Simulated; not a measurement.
Reactions of `CC[SiH2][SbH2]`.

Isolated molecules relaxed with PBE0-D4/def2-TZVP; ΔE leaves out vibrations. CBS: MP2 limit from def2 TZ/QZ plus the TZ coupled-cluster correction, frozen cores. This one scheme is used for every species. def2 core potentials past Kr. For I, Sb, Te outer-core shells are correlated without core-valence functions, which leaves a few kJ/mol of doubt a bond. Each species was taken in one conformer, which may not be the lowest.

Q: Order these by ΔE at CCSD(T)/CBS, lowest first. (Best estimate.)
A. `CC[SiH2][SbH2]` + `OB(O)Cl` → `Cl[SiH2][SbH2]` + `CCB(O)O`
B. `CC[SiH2][SbH2]` + `CBO` → `[OH][SbH2]` + `CB[SiH2]CC`
C. `CC[SiH2][SbH2]` + H₂O → `OC[SiH2][SbH2]` + CH₄
D. `CC[SiH2][SbH2]` + HI → `[SbH2][I]` + `CC[SiH3]`
E. `CC[SiH2][SbH2]` + `[SiH3]CS` → `SC[SiH2][SbH2]` + `CC[SiH3]`
F. `CC[SiH2][SbH2]` + H₂Te → `CC[TeH]` + `[SiH3][SbH2]`
G. `CC[SiH2][SbH2]` + H₂O → `[OH][SbH2]` + `CC[SiH3]`

A: D (-12.9 kcal/mol), A (-4.0 kcal/mol), E (-0.4 kcal/mol), F (+6.1 kcal/mol), G (+11.6 kcal/mol), C (+13.9 kcal/mol), B (+51.3 kcal/mol).

Largest T1 diagnostic: 0.014, for `[OH][SbH2]`.

Wall-clock times of runs on species here (2 to 16 atoms): PBE0-D4/def2-TZVP relaxation (18 runs), 0.8 to 71 s each; PBE0-D4/def2-TZVP vibrational analysis (14 runs), 0.8 s to 4.5 min each. They ran on 2 to 4 threads of various Arm Neoverse and Intel Xeon processors (where recorded). Some hosts were shared with other jobs. The program was a development build.
